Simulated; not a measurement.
Which isomer of C2H7BrSi gives these data?

These gas-phase data were calculated for one isomer of C2H7BrSi at PBE0-D3(BJ)/def2-SVP (harmonic, unscaled wavenumbers; equilibrium rotational constants with average atomic masses):

* rotational constants: 5.314, 1.975, 1.574 GHz
* all wavenumbers above 1500 cm⁻¹: 3177, 3177, 3163, 3162, 3058, 3058, 2237
* dipole moment: 2.28 D (PBE0/def2-TZVPD)

Candidates:

(1) `C[SiH](C)Br`, a singlet
(2) `CC[SiH2]Br`, a singlet

Q: Assign the data to one candidate and say why.

A: Candidate (1). 1 mode lies between 2000 and 2380 cm⁻¹, one for each Si–H bond, while (2) has 2.

The same quantities for all candidates:

|  | rotational constants (GHz) | wavenumbers above 1500 cm⁻¹ | dipole (D) | E above the lowest, PBE0-D3(BJ)/def2-SVP (kcal/mol) |
| --- | --- | --- | --- | --- |
| (1) | 5.314, 1.975, 1.574 | 3177, 3177, 3163, 3162, 3058, 3058, 2237 | 2.28 | 0.0 |
| (2) | 6.34, 1.716, 1.441 | 3152, 3146, 3110, 3055, 3051, 2250, 2240 | 2.03 | 12.4 |

Harmonic stretches to hydrogen usually lie a few per cent above observed fundamentals. Each candidate is one conformer. Programs: an electronic-structure code.

Time and hardware: 6 timed runs behind this (inputs of 11 atoms) needed 8.7 s to 1.9 min of wall time each (median 15 s), on 2 threads of Arm Neoverse V2. Launch command: `dft run input.yaml --threads 2 --pin off --max-ram 4350MiB --events-out events.jsonl --progress --plain --runs-dir runs`. The hosts were shared with other jobs. The program was a development build.
